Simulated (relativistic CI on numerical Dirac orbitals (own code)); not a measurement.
## What each ingredient does to the levels of Pa11+

Base calculation: Dirac-Coulomb-Breit CI, KLI orbitals optimised for each configuration, model QED (radiative potential, 1s self-energy scaled to tabulated hydrogen-like ionisation energies), unscaled Slater integrals.

CI space (outside the closed core [Xe] 4f14): 5d10.6s2, 5d10.6s.6p, 5d10.6s.5f, 5d10.6s.6d, 5d10.6s.6f, 5d9.6s2.5f, 5d10.6p.6d, 5d10.6s.6g, 5d10.5f.6d, 5d10.6s.7s, 5d10.6p2, 5d9.5f.6p2, 5d10.5f2, 5d9.5f3, 5d10.5f.6p, 5d9.5f2.6p. Double excitations out of closed p, d and f shells are left out; levels of such configurations are missing from the list, as are those of other unlisted configurations, and high levels can miss mixing partners.

The lowest level and the first level of each name with at least 55 % of one term (blank where a level has no safe partner in the second run):

```
           Level  Base (cm⁻¹)  Shift (cm⁻¹)
   5d10.6s2 1S_0            0             0
5d10.6s.6p 3P°_0       137773         +1168
5d10.6s.6p 3P°_1       149210         +1168
5d10.6s.6p 3P°_2       243706         +1133
5d10.6s.6p 1P°_1       270631         +1135
5d10.6s.5f 3F°_2       283749         +1462
5d10.6s.5f 3F°_3       285947         +1454
5d10.6s.5f 3F°_4       290660         +1428
5d10.6s.5f 1F°_3       301599         +1438
   5d10.6p2 3P_0       348510         +2385
   5d10.6p2 1D_2       437643         +2297
   5d10.6p2 3P_1       437780         +2362
 5d10.5f.6p 3G_3       461043         +2680
 5d10.6s.6d 3D_1       511785         +1359
 5d10.6s.6d 3D_2       515357         +1514
 5d10.6s.6d 3D_3       529545         +1333
   5d10.6p2 1S_0       567993         +2324
 5d10.5f.6p 3D_2       572993         +2564
 5d10.5f.6p 3G_5       573089         +2609
 5d10.5f.6p 3D_1       577037         +2623
 5d10.5f.6p 1G_4       577272         +2668
   5d10.5f2 3H_4       591144         +2944
```

At this charge transitions that keep the count of f electrons are usually good to a few per cent. Levels and lines within the n = 5 or 6 shells can be off by up to 10 % or somewhat more, and those that change n by about 2 %, since core polarisation is missing. Levels that differ in their count of f electrons can be misplaced by several ten thousand cm⁻¹, since the correlation energy of f electrons is missing or only estimated; rates across such gaps can be off by orders of magnitude.

(1) One thing was changed in a second run, which moved the levels as shown. Which?
A. Breit term removed
B. configuration mixing switched off
C. one mean potential for all configurations
D. QED terms removed

## Answers

(1) D. QED terms removed. QED shifts follow the density of s (and p1/2) electrons at the nucleus, so configurations move by their count of such electrons; where none moves, the smaller shifts of p3/2 electrons and of j = l + 1/2 against j = l − 1/2 set the pattern.

LS names give the leading component of a level, which can be under half, so a name can repeat, a term be missing and a line seem to break the LS rules.

Of two timed runs behind this, the shorter needed 2.7 s of wall time and the longer 3.4 s, on one thread of Arm Neoverse N1. The hosts were shared with other jobs, which can slow a run.
